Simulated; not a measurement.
Reactions of `[SiH3]C=[CH][GeH3]`.

Calculated with an electronic-structure code (gas phase, PBE0-D4/def2-TZVP geometries, no zero-point term in ΔE). CCSD(T)/CBS is the MP2 limit (def2-TZVPP, def2-QZVPP) plus CCSD(T) − MP2 in def2-TZVPP, frozen cores. This one scheme is used for every species. Double bonds are as drawn, so ΔE can hold a change between cis and trans. Functionals use def2-TZVPP. def2 core potentials past Kr. For Ge, Sb, Se outer-core shells are correlated without core-valence functions, which leaves a few kJ/mol of doubt a bond. Scalar relativity is left out up to krypton. Each species was taken in one conformer, which may not be the lowest.

```json
{"reaction": "`[SiH3]/C=[CH]/[GeH3]` → `C=[CH][GeH3]` + `[SiH2]`", "ωB97X-V (kJ/mol)": "245"}
{"reaction": "`[SiH3]/C=[CH]/[GeH3]` → `C[SiH]1[CH2][GeH2]1`", "ωB97X-V (kJ/mol)": "-42"}
{"reaction": "`[SiH3]/C=[CH]/[GeH3]` + NH₃ → `N/C=C/[SiH3]` + GeH₄", "ωB97X-V (kJ/mol)": "7"}
{"reaction": "`[SiH3]/C=[CH]/[GeH3]` + H–F → `F/C=[CH]/[GeH3]` + SiH₄", "ωB97X-V (kJ/mol)": "49"}
{"reaction": "`[SiH3]/C=[CH]/[GeH3]` → `C=C[SiH2][GeH3]`", "ωB97X-V (kJ/mol)": "-31"}
{"reaction": "`[SiH3]/C=[CH]/[GeH3]` + `C[BH][AlH2]` → `C[B]([AlH2])[GeH3]` + `C=C[SiH3]`", "ωB97X-V (kJ/mol)": "-14"}
{"reaction": "`[SiH3]/C=[CH]/[GeH3]` + `[GeH3][SeH]` → `[SiH3][Se][GeH3]` + `C=[CH][GeH3]`", "ωB97X-V (kJ/mol)": "-64"}
{"reaction": "`[SiH3]/C=[CH]/[GeH3]` + `[NH2][SbH2]` → `[NH2][SbH][SiH3]` + `C=[CH][GeH3]`", "ωB97X-V (kJ/mol)": "-27"}
{"reaction": "`[SiH3]/C=[CH]/[GeH3]` + `N=C1O[SiH2]1` → `[GeH3]/[N]=C1\\O[SiH2]1` + `C=C[SiH3]`", "ωB97X-V (kJ/mol)": "-25"}
{"reaction": "`[SiH3]/C=[CH]/[GeH3]` + H₂ → `C=[CH][GeH3]` + SiH₄", "ωB97X-V (kJ/mol)": "-24"}
```

Problem. Give the CCSD(T)/CBS values in the same order. (An estimate is asked.)

Solution. Computed: 236, -41, 23, 70, -30, -16, -68, -31, -24, -20 kJ/mol.

Largest T1 diagnostic: 0.017, for `N=C1O[SiH2]1`.

Wall-clock times of runs on species here (2 to 12 atoms): PBE0-D4/def2-TZVPP single point (21 runs), 0.05 to 6 s each on 2 to 4 threads; CCSD(T)/def2-QZVPP single point (6 runs), 0.15 to 33 s each on 2 threads; MP2/def2-QZVPP single point (15 runs), 6 to 40 s each on 2 to 4 threads; PBE0-D4/def2-TZVP vibrational analysis (17 runs), 0.15 s to 4.4 min each on 2 to 4 threads. They ran on various AMD EPYC, Arm Neoverse and Intel Xeon processors (where recorded). Some hosts were shared, and the program was a development build.
